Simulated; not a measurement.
A set of 12 reactions (ligand exchange), with CCSD(T)/CBS values in kJ/mol:

| reaction | ΔE |
| --- | --- |
| `[SiH3][O][Hf]([Cl])([Cl])[Cl]` + `O[AsH2]` → `[SiH3]O[AsH2]` + `[OH][Hf]([Cl])([Cl])[Cl]` | 19.3 |
| `[SiH3][SiH2]CCl` + PH₃ → `P[SiH2]CCl` + SiH₄ | -24.0 |
| `CO[SiH](F)S[SiH2]Cl` + `C[SiH2]O` → `C[SiH2]O[SiH2]Cl` + `CO[SiH](F)S` | -54.6 |
| `C[NH][AlH][NH2]` + CH₃OH → `C[O][AlH][NH2]` + CH₃NH₂ | -46.2 |
| `[SiH3][SiH2]CCl` + `OBO` → `OBO[SiH2][SiH3]` + `CCl` | -91.4 |
| `C#C[SiH](F)OC` + H₂S → `CO[SiH](F)S` + `C#C` | -17.0 |
| `FBO[SiH2][SiH3]` + CH₃SH → `CS[SiH3]` + `FBO[SiH3]` | -59.0 |
| `[SiH3]BS[SiH3]` + `CNCS` → `CNCS[SiH3]` + `BS[SiH3]` | -77.6 |
| `OCC[SiH2]O` + `N#CN` → `N#CN[SiH2]O` + `CCO` | -64.6 |
| `S[CH2][SbH2]` + HI → `[SbH2][I]` + CH₃SH | -118.1 |
| `CBBOC` + `CC(=O)O` → `CBOC(C)=O` + `BOC` | -144.7 |
| `BC(Cl)C(=C)F` + `CO[SiH2]N` → `BN[SiH2]OC` + `C=C(F)CCl` | -117.6 |

Program: an electronic-structure code. Geometries: PBE0-D4/def2-TZVP. ΔE: electronic, gas phase. CBS: MP2 limit from def2 TZ/QZ plus the TZ coupled-cluster correction, frozen cores. This one scheme is used for every species. DFT in def2-TZVPP. B3LYP here is the variant with VWN-RPA as its local correlation; programs differ in this. def2 core potentials past Kr. For As, Hf, I, Sb outer-core shells are correlated without core-valence functions, which leaves a few kJ/mol of doubt a bond. Scalar relativity is left out up to krypton. Each species was taken in one conformer, which may not be the lowest. Close contacts that the SMILES don't draw, and that count in the energies: Cl···B 2.12 Å in `BC(Cl)C(=C)F`.

Q: Give the mean, mean absolute and largest difference (level minus CCSD(T)/CBS, kJ/mol) for: PBE-D4, r2SCAN-D4, ωB97M-V, B2PLYP, r2SCAN, PBE0, B3LYP, HF/def2-TZVPP, MP2/def2-TZVPP, CCSD/def2-TZVPP, CCSD(T)/def2-TZVPP, SCS-MP2/def2-QZVPP, HF/CBS(def2), MP2/CBS(def2). (Best estimate.)

A: The calculation gave: 
| level | mean | mean absolute | largest |
| --- | --- | --- | --- |
| PBE-D4 | 6.9 | 7.8 | 15.9 |
| r2SCAN-D4 | 1.2 | 3.4 | 9.4 |
| ωB97M-V | -0.6 | 1.5 | 3.7 |
| B2PLYP | -2.4 | 3.0 | -5.8 |
| r2SCAN | 0.9 | 3.4 | 9.0 |
| PBE0 | 3.2 | 5.3 | 11.3 |
| B3LYP | -2.2 | 4.2 | -11.0 |
| HF/def2-TZVPP | -11.3 | 12.3 | -29.2 |
| MP2/def2-TZVPP | -1.1 | 4.0 | 9.1 |
| CCSD/def2-TZVPP | 0.0 | 3.9 | 9.0 |
| CCSD(T)/def2-TZVPP | 1.4 | 2.7 | 11.9 |
| SCS-MP2/def2-QZVPP | -3.4 | 4.2 | -9.1 |
| HF/CBS(def2) | -12.0 | 13.2 | -29.7 |
| MP2/CBS(def2) | -2.5 | 4.0 | -11.0 |

The largest T1 diagnostic in the set is 0.015, for `[SiH3]BS[SiH3]` (customary mark 0.02).

CCSD(T)/CBS is a level of theory with its own doubt, and the functionals carry their triple-zeta basis error, so these figures describe this set and don't rank the functionals.

Wall-clock times of runs on species here (2 to 14 atoms): PBE-D4/def2-TZVPP single point (45 runs), 0.2 to 12 s each on 2 to 4 threads, plus one NVIDIA H100 GPU for 2 of the runs; B97M-V/def2-TZVPP single point (36 runs), 0.55 to 29 s each on 2 to 4 threads, plus one NVIDIA H100 GPU for one of the runs; MP2/def2-QZVPP single point (32 runs), 4.8 to 65 s each on 2 to 4 threads, plus one NVIDIA H100 GPU for 2 of the runs; PBE0-D4/def2-TZVP vibrational analysis (35 runs), 2.9 s to 6.2 min each on 2 to 4 threads, plus one NVIDIA H100 GPU for one of the runs. They ran on various AMD EPYC, Arm Neoverse and Intel Xeon processors (where recorded). Some hosts and some GPUs were shared with other jobs. The program was a development build.
